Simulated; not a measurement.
`[CH3][GeH]([SH])[Cl]` + HCl → `[CH3][GeH]([Cl])[Cl]` + H₂S at 400 K and 1 bar (ligand exchange at a Ge–S bond).

Calculated with an electronic-structure code (gas phase, PBE0-D4/def2-TZVP geometries, no zero-point term in ΔE). CCSD(T)/CBS adds triple-zeta CCSD(T) − MP2 to the extrapolated MP2 energy (def2 sets, frozen cores). This one scheme is used for every species. For Ge outer-core shells are correlated without core-valence functions, which leaves a few kJ/mol of doubt a bond. Scalar relativity is left out up to krypton. Each species was taken in one conformer, which may not be the lowest.

```
               species  CCSD(T)/CBS energy (Eh)  H − E (kJ/mol)  S (J/(mol·K))
`[CH3][GeH]([SH])[Cl]`              -2974.80654           179.3          391.9
                   HCl               -460.38127            29.6          195.4
`[CH3][GeH]([Cl])[Cl]`              -3036.22487           154.8          375.9
                   H₂S               -398.97279            53.4          215.9
```

H − E and S are ideal-gas, rigid-rotor, harmonic terms from PBE0-D4/def2-TZVP, for one conformer and one mirror image of each species. 1 Eh = 2625.50 kJ/mol, R = 8.31446 J/(mol·K).

**Question.** By hand: ΔE, ΔH, ΔS and ΔG.

**Answer.** ΔE = (-3036.22487) + (-398.97279) − (-2974.80654) − (-460.38127) = -0.00985 Eh = -25.9 kJ/mol. Δ(H − E) = 154.8 + 53.4 − 179.3 − 29.6 = -0.7, so ΔH = -26.6 kJ/mol. ΔS = 375.9 + 215.9 − 391.9 − 195.4 = 4.5 J/(mol·K). ΔG = -26.6 − 400 × (4.5)/1000 = -28.4 kJ/mol.

**Question.** By hand: the equilibrium constant, and the temperature at which ΔG would vanish if ΔH and ΔS stayed fixed.

**Answer.** log₁₀ K = −ΔG/(RT ln 10) = 3.7. ΔH and −TΔS have one sign here, so there is no such temperature. One of them is within its doubt of zero, so this could turn.

The number of gas molecules stays the same, so ΔS is small and ΔH decides. A doubt of 5 kJ/mol in ΔE shifts log₁₀ K by 0.7 here. Other conformers and mirror images would add mixing entropy, several J/(mol·K) or more a flexible species. These are equilibria of isolated gas molecules and say nothing of rates. Largest T1 diagnostic: 0.010 (customary marks: 0.02 for closed shells, 0.045 for open ones).

Wall-clock times of runs on species here (2 to 9 atoms): PBE0-D4/def2-TZVP relaxation (4 runs), 0.6 to 9 s each on 2 to 4 threads, plus one NVIDIA H100 GPU for one of the runs; PBE0-D4/def2-TZVP vibrational analysis (4 runs), 1.5 to 40 s each on 2 to 4 threads, plus one NVIDIA H100 GPU for one of the runs. They ran on AMD EPYC 7R13 or AMD EPYC 9R45 (where recorded). Some hosts and some GPUs were shared, so the times are rough. The program was a development build.
